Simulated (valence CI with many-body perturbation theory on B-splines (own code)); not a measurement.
# Questions on Mt LXIX

Computed by valence CI with perturbative core correlation (CI+MBPT): five valence electrons over a frozen Dirac-Fock core [Kr], a basis of 7 s, 7 p, 8 d, 6 f, 4 g, 1 h functions for each j, with the one-electron correlation potential Σ1, the two-electron term Σ2, the three-electron term Σ3, Breit, model QED; selected CI, second order for the rest, scaled by the run's own slope (own B-spline code, finite nucleus).

The last digits are not significant, and no measured levels were compared; by estimate large intervals hold to a few tenths of a per cent, small ones and those within an open d or f shell to about a per cent. Excitations out of the core, of the other parity, are not computed and may begin above about 243 eV (a cautious bound); beyond it only levels of the ground parity were kept, without lifetimes.

Levels are named by their leading jj configuration (3d3/2^4 stands for four electrons in 3d with j = 3/2), which in mixed levels can hold well under half, so a name can repeat and another be missing.

Rates and lifetimes use the calculated energies. Strong lines usually hold to 10 to 20 %, long lifetimes can be off by a factor of two.

Q: What is the ground level?

A: (4d3/2^4 4d5/2) J=5/2, composition 29 % 4d⁵ ²D + 21 % 4d⁵ ⁴P + 21 % 4d⁵ ²F, g = 1.213.

Q: How well does LS coupling describe the low levels?

A: Among the lowest 20 levels the leading LS term, summed over configurations, holds 50 % on average. For single configurations the figures are 50 % in LS and 99 % in jj coupling. Terms mix most in the J = 5/2 level at 127.65 eV, where the leading one holds 28 %.

Q: What is the ionisation energy?

A: 4925.7 eV; NIST lists 4920 ± 50 eV (theoretical).

Time and hardware: the calculation behind this took 3.2 min on one thread of Intel Xeon at 2.3 GHz. The host was shared with other jobs, which can slow a run.
